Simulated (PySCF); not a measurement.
Isomers of C2H10N2OSi2, mass 134.033 u with the commonest isotopes. The calculation used wB97X-D/def2-SVPD in PySCF (dipole) on a GFN2-xTB geometry, gas phase. One conformer each, none proved a minimum here; rigid rotors.

Problem. Order these by out-of-plane moment Σ m c² = (Ia + Ib − Ic)/2, smallest first.
A. `[CH2:1]=[CH:2][Si:3]([NH2:4])([NH2:5])[O:6][SiH3:7]` with C1–C2–Si3–N4 -24°, C2–Si3–N4–H 177° and -48°, C2–Si3–N5–H -71° and 151°, C2–Si3–O6–Si7 -38°
B. `[CH3:1][C@H:2]1[SiH2:3][O:4][Si:5]1([NH2:6])[NH2:7]` with O4–Si5–N6–H -80° and 54°, O4–Si5–N7–H 177° and -47°
C. `[NH2:1][SiH2:2][C:3](=[O:4])[NH:5][CH2:6][SiH3:7]` with H–N1–Si2–C3 168° and 20°, N1–Si2–C3–O4 -20°, Si2–C3–N5–C6 179°, C3–N5–C6–Si7 1°

Solution. C (9.84 u·Å²), B (62.06 u·Å²), A (73.99 u·Å²).

Problem. Order these by radius of gyration √(Σ m r²/M), largest first.
A. `[CH3:1][C@H:2]1[SiH2:3][O:4][Si:5]1([NH2:6])[NH2:7]` with O4–Si5–N6–H -80° and 54°, O4–Si5–N7–H 177° and -47°
B. `[CH2:1]=[CH:2][Si:3]([NH2:4])([NH2:5])[O:6][SiH3:7]` with C1–C2–Si3–N4 -24°, C2–Si3–N4–H 177° and -48°, C2–Si3–N5–H -71° and 151°, C2–Si3–O6–Si7 -38°
C. `[NH2:1][SiH2:2][C:3](=[O:4])[NH:5][CH2:6][SiH3:7]` with H–N1–Si2–C3 168° and 20°, N1–Si2–C3–O4 -20°, Si2–C3–N5–C6 179°, C3–N5–C6–Si7 1°

Solution. C (2.196 Å), B (2.099 Å), A (1.863 Å).

Problem. Order these by dipole moment, smallest first.
A. `[CH2:1]=[CH:2][Si:3]([NH2:4])([NH2:5])[O:6][SiH3:7]` with C1–C2–Si3–N4 -24°, C2–Si3–N4–H 177° and -48°, C2–Si3–N5–H -71° and 151°, C2–Si3–O6–Si7 -38°
B. `[NH2:1][SiH2:2][C:3](=[O:4])[NH:5][CH2:6][SiH3:7]` with H–N1–Si2–C3 168° and 20°, N1–Si2–C3–O4 -20°, Si2–C3–N5–C6 179°, C3–N5–C6–Si7 1°
C. `[CH3:1][C@H:2]1[SiH2:3][O:4][Si:5]1([NH2:6])[NH2:7]` with O4–Si5–N6–H -80° and 54°, O4–Si5–N7–H 177° and -47°

Solution. A (1.00 D), C (1.57 D), B (4.18 D).

```tsv
SMILES	point group	Ia (u·Å²)	Ib (u·Å²)	Ic (u·Å²)	κ	μa (D)	μb (D)	μc (D)
N[SiH2]C(=O)NC[SiH3]	C1	122.81	533.51	636.64	-0.91	3.01	2.90	0.18
C[C@H]1[SiH2]O[Si]1(N)N	C1	214.95	312.45	403.28	-0.34	0.14	1.28	0.90
C=C[Si](N)(N)O[SiH3]	C1	207.41	457.28	516.70	-0.83	0.26	0.79	0.55
```

Run times: 3 timed runs behind this (TDDFT wB97X-D/def2-SVPD; inputs of 17 atoms) took 1.7 to 1.9 min of wall time each, on one thread of Arm Neoverse N1 or Intel Xeon at 2.5 GHz. The hosts were shared, so the times are rough.
